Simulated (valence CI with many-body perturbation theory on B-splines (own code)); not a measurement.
Results of a calculation; reference values are marked as such.
## Ra LXXVI in three bases

Method: relativistic CI+MBPT: three valence electrons over a frozen Dirac-Fock core [Ne], radial functions for each j: 9 s, 9 p, 8 d, 6 f, 3 g, 1 h, with the one-electron correlation potential Σ1, the two-electron term Σ2, the three-electron term Σ3, Breit, model QED; selected CI, second order for the rest, scaled by the run's own slope (own B-spline code, finite nucleus).

The last digits are not significant, and no measured levels were compared; by estimate large intervals hold to a few tenths of a per cent, small ones and those within an open d or f shell to about a per cent.

The reference run has the lowest level (3s^2 3p1/2) J=1/2 and an ionisation energy of 10365.1 eV. Its largest variational space holds 8337 state functions.

Levels are named by their leading jj configuration (3d3/2^4 stands for four electrons in 3d with j = 3/2), which in mixed levels can hold well under half, so a name can repeat and another be missing. Letters in brackets count levels of one name in rising energy.

Changed runs:
A. basis 6 s, 6 p, 5 d, 3 f, 1 g
B. basis 5 s, 5 p, 4 d, 2 f

Excitation energies of the reference run in cm⁻¹, and shifts in cm⁻¹:

```tsv
Level	Reference	A	B
(3s 3p1/2^2) J=1/2	1810740	-73	-130
(3s^2 3p3/2) J=3/2	6808640	-42	-119
(3s 3p1/2 3p3/2) J=3/2 [a]	8299030	-250	-724
(3s 3p1/2 3p3/2) J=5/2	8487900	-66	-204
(3s 3p1/2 3p3/2) J=3/2 [b]	8671000	-51	-148
(3s 3p1/2 3p3/2) J=1/2	8794560	-33	-2.3
(3s^2 3d3/2) J=3/2	9191810	+286	+924
(3s 3p1/2 3d3/2) J=3/2 [a]	10383600	-156	-461
(3p1/2^2 3p3/2) J=3/2	10535000	-119	-251
(3s^2 3d5/2) J=5/2	10546300	+237	+636
(3s 3p1/2 3d3/2) J=5/2	10602100	+80	+145
(3s 3p1/2 3d3/2) J=1/2	10880300	+182	+504
Ionisation energy (eV)	10365.1	-0.022	-0.078
```

Run times: 3 timed runs behind this took 7.5 to 14 s of wall time each, on one thread of Arm Neoverse V2. The hosts were shared with other jobs, which can slow a run.
